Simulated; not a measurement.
Species: Mc23+. Configuration: [Hg] 5f(5/2: 6, 7/2: 6) (not the ground configuration). Method: Dirac Kohn-Sham, BLYP, spin-unpolarised, spherical densities, finite nucleus; Fermi nuclear charge, rms radius 6.1 fm (estimated from 0.836 A^(1/3) + 0.57 fm); computed with a radial shooting solver on a logarithmic mesh with Libxc functionals.

Normalised radial functions P(r) = r R(r) (large component), r in bohr:

r            5p1/2    5p3/2
0.0004372   0.0662   0.0019
0.0005009   0.0732   0.0024
0.0005739   0.0809   0.0031
0.0006575   0.0891   0.0039
0.0007593   0.0987   0.0050
0.0008699   0.1086   0.0064
0.0009966   0.1195   0.0081
0.001142    0.1314   0.0103
0.001308    0.1446   0.0131
0.001499    0.1591   0.0165
0.001717    0.1752   0.0209
0.001967    0.1930   0.0264
0.002272    0.2139   0.0336
0.002603    0.2358   0.0422
0.002982    0.2600   0.0527
0.003417    0.2867   0.0658
0.003914    0.3157   0.0817
0.004485    0.3473   0.1009
0.005138    0.3811   0.1241
0.005886    0.4168   0.1517
0.006798    0.4558   0.1861
0.007788    0.4925   0.2238
0.008923    0.5275   0.2666
0.01022     0.5583   0.3139
0.01171     0.5817   0.3645
0.01342     0.5937   0.4165
0.01537     0.5894   0.4665
0.01761     0.5634   0.5102
0.02034     0.5056   0.5426
0.0233      0.4171   0.5525
0.0267      0.2920   0.5334
0.03059     0.1301   0.4771
0.03505    -0.0635   0.3766
0.04015    -0.2765   0.2290
0.046      -0.4883   0.0381
0.0527     -0.6693  -0.1829
0.06086    -0.7878  -0.4219
0.06973    -0.7920  -0.6142
0.07989    -0.6632  -0.7292
0.09153    -0.3935  -0.7244
0.1049     -0.0070  -0.5711
0.1201      0.4348  -0.2702
0.1376      0.8366   0.1371
0.1577      1.0876   0.5667
0.1821      1.0830   0.9194
0.2086      0.7775   1.0373
0.239       0.2155   0.8724
0.2739     -0.4869   0.4278
0.3138     -1.1634  -0.2065
0.3595     -1.6513  -0.8753
0.4118     -1.8485  -1.4089
0.4718     -1.7466  -1.6831
0.5449     -1.4029  -1.6540
0.6243     -0.9891  -1.3893
0.7153     -0.6066  -1.0127
0.8195     -0.3213  -0.6408
0.9388     -0.1452  -0.3494
1.076      -0.0550  -0.1620
1.232      -0.0171  -0.0628
1.412      -0.0043  -0.0199
1.63       -0.0007  -0.0046
1.868      -0.0001  -0.0009
2.14       0.0000  -0.0001
2.452      0.0000  0.0000

5p1/2: eigenvalue -1268.4 eV, 3 radial nodes at r = 0.0336, 0.105, 0.250 bohr, <r> = 0.432 bohr, 90 % of the charge inside 0.612 bohr. 5p3/2: eigenvalue -1004.2 eV, 3 radial nodes at r = 0.0471, 0.132, 0.301 bohr, <r> = 0.515 bohr, 90 % of the charge inside 0.726 bohr.

The run behind this took 0.13 s of wall time on one thread (processor not recorded).
